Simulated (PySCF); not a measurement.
Here is a job for PySCF.
```python
from pyscf import gto, scf, mcscf
import numpy

mol = gto.Mole()
mol.atom = '''
    Se   -0.002610    0.002577    0.251600
    Cl    1.880701   -2.348549   -2.051867
    Cl    1.741994    1.406473    0.804295
    Cl   -1.021847    1.282054   -1.076013
    Cl   -1.758602   -1.390076    0.796623
'''
mol.basis = 'sto-3g'
mol.charge = 1
mol.spin = 1
mol.verbose = 4
mol.build()

mf = scf.ROHF(mol)
mf.kernel()
mc = mcscf.CASSCF(mf, 7, 9)
mc.fix_spin_(ss=0.75)
mc.kernel()
occ = numpy.linalg.eigvalsh(mc.fcisolver.make_rdm1(mc.ci, mc.ncas, mc.nelecas))[::-1]
ss = mc.fcisolver.spin_square(mc.ci, mc.ncas, mc.nelecas)[0]
print('natural occupations', occ.round(4), ' <S^2>', round(ss, 4))
```

What does this run give for the number of basis functions, SCF-reference Mulliken (on the basis functions themselves) charges in atom order, natural occupations of the active orbitals, nuclear repulsion energy, total energy?


| Property | Value |
|---|---|
| number of basis functions | 54 |
| SCF-reference Mulliken (on the basis functions themselves) charges in atom order | Se1 0.66, Cl2 0.00, Cl3 0.15, Cl4 0.03, Cl5 0.15 |
| natural occupations of the active orbitals | 1.99, 1.99, 1.88, 1.84, 1.00, 0.22, 0.09 |
| nuclear repulsion energy | 713.6274 Eh |
| total energy | -4191.5359 Eh |

The charges belong to the ROHF reference, the occupations and total energy to the CASSCF solution; neither is shown to be the lowest state. The geometry isn't relaxed: the bond from Se1 to Cl2 is stretched to 1.8 times its starting length.
